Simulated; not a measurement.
Reactions of `C[C](=N)[AlH2]`.

Program: an electronic-structure code. Geometries: PBE0-D4/def2-TZVP. ΔE: electronic, gas phase. CCSD(T)/CBS adds triple-zeta CCSD(T) − MP2 to the extrapolated MP2 energy (def2 sets, frozen cores). This one scheme is used for every species. DFT in def2-TZVPP. For Ge outer-core shells are correlated without core-valence functions, which leaves a few kJ/mol of doubt a bond. Scalar relativity is left out up to krypton. One conformer a species, not always the lowest. Close contacts that the SMILES don't draw, and that count in the energies: S···Al 2.49 Å in `O[SiH]([AlH2])S`; Al···F 1.99 Å in `[F][Al]([F])[S][AlH2]`.

```json
{"reaction": "`C[C](=N)[AlH2]` + `CBOC` → `CO[B](C)[AlH2]` + `CC=N`", "CCSD(T)/CBS(def2) (kJ/mol)": "36"}
{"reaction": "`C[C](=N)[AlH2]` + `O[SiH2][O][GeH2][OH]` → `O[SiH2][O][AlH2]` + `C[C](=N)[GeH2][OH]`", "CCSD(T)/CBS(def2) (kJ/mol)": "-110"}
{"reaction": "`C[C](=N)[AlH2]` + `C[SiH](O)S` → `O[SiH]([AlH2])S` + `CC(C)=N`", "CCSD(T)/CBS(def2) (kJ/mol)": "16"}
{"reaction": "`C[C](=N)[AlH2]` + `CO[SiH](C)Cl` → `CC[SiH](Cl)OC` + `N=[CH][AlH2]`", "CCSD(T)/CBS(def2) (kJ/mol)": "31"}
{"reaction": "`C[C](=N)[AlH2]` + `[CH3][Al]([OH])[OH]` → `C[O][Al]([CH3])[OH]` + `N=[CH][AlH2]`", "CCSD(T)/CBS(def2) (kJ/mol)": "?"}
{"reaction": "`C[C](=N)[AlH2]` + BH₃ → `BC(C)=N` + `[AlH3]`", "CCSD(T)/CBS(def2) (kJ/mol)": "-13"}
{"reaction": "`C[C](=N)[AlH2]` + H₂ → `N=[CH][AlH2]` + CH₄", "CCSD(T)/CBS(def2) (kJ/mol)": "-44"}
{"reaction": "`C[C](=N)[AlH2]` + `[F][Al]([F])[SH]` → `[F][Al]([F])[S][AlH2]` + `CC=N`", "CCSD(T)/CBS(def2) (kJ/mol)": "-161"}
{"reaction": "`C[C](=N)[AlH2]` + `ClC1(Cl)BO1` → `[AlH2][C]1(Cl)BO1` + `CC(=N)Cl`", "CCSD(T)/CBS(def2) (kJ/mol)": "?"}
{"reaction": "`C[C](=N)[AlH2]` + `C[NH][GeH2][F]` → `[F][GeH2][AlH2]` + `CNC(C)=N`", "CCSD(T)/CBS(def2) (kJ/mol)": "?"}
```

Question: Fill in the missing values. (Estimate.)

Answer: Computed: `C[C](=N)[AlH2]` + `[CH3][Al]([OH])[OH]` → `C[O][Al]([CH3])[OH]` + `N=[CH][AlH2]`: +85.5 kJ/mol; `C[C](=N)[AlH2]` + `ClC1(Cl)BO1` → `[AlH2][C]1(Cl)BO1` + `CC(=N)Cl`: -63.9 kJ/mol; `C[C](=N)[AlH2]` + `C[NH][GeH2][F]` → `[F][GeH2][AlH2]` + `CNC(C)=N`: -20.2 kJ/mol.

Largest T1 diagnostic: 0.015, for `[AlH2][C]1(Cl)BO1`.

Wall times of runs on species here (2 to 15 atoms): PBE0-D4/def2-TZVPP single point (28 runs), 0.05 to 38 s each on 2 to 4 threads, plus one NVIDIA H100 GPU for one of the runs; PBE0-D4/def2-TZVP relaxation (28 runs), 0.15 to 85 s each on 2 to 4 threads, plus one NVIDIA H100 GPU for 2 of the runs; CCSD(T)/def2-TZVPP single point (28 runs), 0.1 s to 6.6 min each on 2 to 4 threads, plus one NVIDIA H100 GPU for 2 of the runs; PBE0-D4/def2-TZVP vibrational analysis (23 runs), 0.15 s to 4.8 min each on 2 to 4 threads. They ran on various AMD EPYC, Arm Neoverse and Intel Xeon processors (where recorded). Some hosts and some GPUs were shared, so the times are rough. The program was a development build.
